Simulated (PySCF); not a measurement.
Fine-structure interval of Ac⁷²⁺ by level of theory

Ac⁷²⁺ [Ne] 3s2 3p5 [3p1/2^2 3p3/2^3, M_J = 3/2] → Ac⁷²⁺ [Ne] 3s2 3p5 [3p1/2^1 3p3/2^4, M_J = 1/2], as a difference of total energies. All numbers are calculated (PySCF 2.14, the two-component X2C-1e Hamiltonian, in an even-tempered Gaussian basis (17 s from 27 bohr⁻², ratio 2.4; 15 p from 35 bohr⁻², ratio 2.4; 4 d from 120 bohr⁻², ratio 2.6; 4 f from 180 bohr⁻², ratio 2.6)). Correlated levels: 1s2 frozen; the 50 highest virtual spinors dropped. "Screened" scales the spin-orbit matrix elements by Boettger's factors to mimic the two-electron term; Breit and QED terms are absent.

| method | fine-structure interval (cm⁻¹) |
| --- | --- |
| GHF (screened spin-orbit) | 7024100 |
| GMP2 (screened spin-orbit) | 7023900 |
| GHF (bare spin-orbit) | 7215400 |
